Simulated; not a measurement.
The gradient vanishes at this geometry of AlH5.

```xyz
6

Al     0.0000     0.3558     0.3532
H      0.0000    -0.1099     1.8475
H      1.0277    -0.6924    -0.5813
H      0.0000     1.7869    -0.2807
H     -1.0277    -0.6924    -0.5813
H      0.0000    -0.8898    -0.7573
```
Charge 0, spin multiplicity 1.

Q: Is this stationary point a minimum or a saddle point for Hartree-Fock/def2-TZVP, restricted as run? Give the evidence from the Hessian.

A: First-order saddle, 1767i cm⁻¹. Modes (cm⁻¹): 1767i, 624, 719, 766, 778, 1257 (the lowest ones). The lowest imaginary mode moves mainly H6. Stepping along it and relaxing lowers the energy by 135.5 kJ/mol: it ends as a complex of AlH3 + H2 (closest contact Al1···H6 2.6 Å), SMILES [AlH3].[H][H]; an H2 unit (H5–H6 0.74 Å) sits side-on at Al1, and the point group is then Cs (minimum of the loosely bound pieces). At the end point: Distances between the pieces and their soft modes are only loosely converged.
